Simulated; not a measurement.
The numbers below are computed, except where a source is named.
Cm2+, configuration [Xe] 4f14 5d10 5f8 6p6 7p2 (not the ground configuration). Level of theory: Dirac Kohn-Sham, BLYP, spin-unpolarised, spherical densities, finite nucleus; open shells are shared between the two j in proportion to 2j + 1; Fermi nuclear charge, rms radius 5.8153 fm (a radial shooting solver on a logarithmic mesh with Libxc functionals).

Normalised radial functions P(r) = r R(r) (large component), r in bohr:

r,5f5/2,5f7/2,6d3/2
0.003034,0.0000,0.0000,0.0003
0.004179,0.0000,0.0000,0.0007
0.005754,0.0000,0.0000,0.0015
0.007925,0.0001,0.0001,0.0032
0.01091,0.0003,0.0002,0.0067
0.01503,0.0008,0.0007,0.0137
0.0207,0.0025,0.0020,0.0274
0.0285,0.0071,0.0060,0.0517
0.03925,0.0192,0.0169,0.0895
0.05405,0.0486,0.0440,0.1357
0.07444,0.1114,0.1030,0.1666
0.1033,0.2276,0.2146,0.1339
0.1423,0.3824,0.3665,0.0029
0.196,0.5025,0.4903,-0.1728
0.2699,0.4453,0.4465,-0.2225
0.3717,0.1050,0.1254,-0.0190
0.5118,-0.4309,-0.3980,0.2832
0.7048,-0.8772,-0.8486,0.3261
0.9707,-0.9893,-0.9790,-0.0254
1.337,-0.7935,-0.8021,-0.5001
1.841,-0.4804,-0.4979,-0.7454
2.535,-0.2163,-0.2314,-0.6489
3.491,-0.0678,-0.0757,-0.3690
4.808,-0.0130,-0.0153,-0.1291
6.621,-0.0012,-0.0016,-0.0237
9.118,0.0000,-0.0001,-0.0018
12.56,0.0000,0.0000,0.0000

5f5/2: eigenvalue -29.975 eV, 1 radial node at r = 0.398 bohr, <r> = 1.17 bohr, 90 % of the charge inside 1.84 bohr. 5f7/2: eigenvalue -28.522 eV, 1 radial node at r = 0.404 bohr, <r> = 1.20 bohr, 90 % of the charge inside 1.89 bohr. 6d3/2 (empty): eigenvalue -20.800 eV, 3 radial nodes at r = 0.143, 0.379, 0.954 bohr, <r> = 2.30 bohr, 90 % of the charge inside 3.40 bohr.

Timing: the run behind this took 0.28 s on one thread of Arm Neoverse N1. The host was shared with other jobs.
